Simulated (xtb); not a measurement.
Someone meant to run GFN2-xTB in xtb on F3In, triplet, at a GFN2-xTB geometry (such geometries of metal compounds can be far from the true shape) (a higher spin typed on purpose: for a closed-shell molecule this is an excited state), atoms displaced at random by about 0.06 Å a coordinate.

The xtb input:
```
$ xtb mol.xyz --gfn 2 --chrg 0 --uhf 2 --ohess --iterations 3 --json

# file mol.xyz
4

In     0.01156331    -0.02154712     0.01989467
F     -2.00198763    -1.25499675    -0.02403294
F      0.02915377     2.19436611    -0.89523295
F      1.96101987    -0.99076473     0.72290986
```

It wrote (shortened):

```
   1    -15.2989768 -0.152990E+02  0.206E+01    6.90       0.0  T
   2    -14.9527760  0.346201E+00  0.122E+01    6.98       1.0  T
   3    -14.8895176  0.632584E-01  0.141E+01    6.26       1.0  T

   *** convergence criteria cannot be satisfied within 3 iterations ***

         #    Occupation            Energy/Eh            Energy/eV
      -------------------------------------------------------------
         1        2.0000           -0.9783696             -26.6228
       ...           ...                  ...                  ...
         7        2.0000           -0.5465565             -14.8726
         8        2.0000           -0.4748227             -12.9206
         9        2.0000           -0.4745656             -12.9136
ERROR STOP

Error termination. Backtrace:
        10        2.0000           -0.4700977             -12.7920
        11        1.6097           -0.4471347             -12.1672
        12        1.3903           -0.4462874             -12.1441
        13        1.0000           -0.4323682             -11.7653 (HOMO)
        14                         -0.2024723              -5.5096 (LUMO)
        15                         -0.1244395              -3.3862
        16                         -0.1162664              -3.1638
        17                         -0.0575950              -1.5672
        18                         -0.0402638              -1.0956
       ...                                ...                  ...
        21                          0.3136351               8.5344
      -------------------------------------------------------------
                  HL-Gap            0.2298958 Eh            6.2558 eV
             Fermi-level           -0.3820656 Eh          -10.3965 eV

 transition dipole moment (au) for excitation:          12          13
     X       Y       Z
   0.0598   0.1602  -0.0501  total (au/Debye):    0.178   0.453
 dE (eV)             :    0.379
 oscillator strength :  0.41646E-03

########################################################################
[ERROR] Program stopped due to fatal error
-3- Single point calculation terminated
-2- xtb_calculator_singlepoint: Electronic structure method terminated
-1- scf: Self consistent charge iterator did not converge
########################################################################

abnormal termination of xtb
```

**Question.** Why isn't this the intended calculation, and what should change?

**Answer.** --iterations 3 is too few SCF cycles. The run doesn't converge: `-1- scf: Self consistent charge iterator did not converge`. Mend: leave the default.
```diff
-$ xtb mol.xyz --gfn 2 --chrg 0 --uhf 2 --ohess --iterations 3 --json
+$ xtb mol.xyz --gfn 2 --chrg 0 --uhf 2 --ohess --json
```
The mended run converges to -15.42323 Eh.
